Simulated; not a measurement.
Te XXIV, configuration [Ne] 3s2 3p5 3d10 4s1 4p1 (not the ground configuration).

All-electron calculation, scalar-relativistic Kohn-Sham, exchange-only B88, spin-unpolarised, spherical densities, point nucleus. Program: a radial shooting solver on a logarithmic mesh with Libxc functionals.

Energy parts (eV):
part                   energy
total             -177504.089
kinetic            186331.004
electron-nucleus  -407206.559
Hartree             47418.164
exchange            -4046.698

Orbitals (lengths in bohr, moments of r in powers of bohr; <r^-3> diverges for s and p1/2; r(max) is where P^2 peaks):
orbital  occ.  eigenvalue (eV)   r(max)      <r>  <1/r>  <r^-3>
1s          2        -32399.04  0.01793  0.02781  55.58       -
2s          2        -5590.244   0.1012   0.1196  12.75       -
2p          6        -5098.273  0.08108   0.1045  12.21    5425
3s          2        -1652.849   0.2895   0.3159  4.646       -
3p          5        -1492.341   0.2823   0.3123  4.434    1078
3d         10        -1254.805   0.2326   0.2858  4.213   151.0
4s          1        -741.4788   0.6410   0.6582  2.175       -
4p          1        -682.6145   0.6566   0.6748  2.073   315.0
4d          0        -596.5232   0.6617   0.6861  1.937   42.48
5s          0        -422.0731    1.163    1.132  1.267       -

The highest occupied level is 4p at -682.61 eV. Summed over all electrons, <r^2> = 2.867 bohr^2, which gives a Langevin (diamagnetic) susceptibility term of -2.27 x 10^-6 cm^3/mol. The density falls to 0.001 e/bohr^3 at r = 1.44 bohr.

Timing: the calculation behind this took 0.14 s on one thread (processor not recorded).
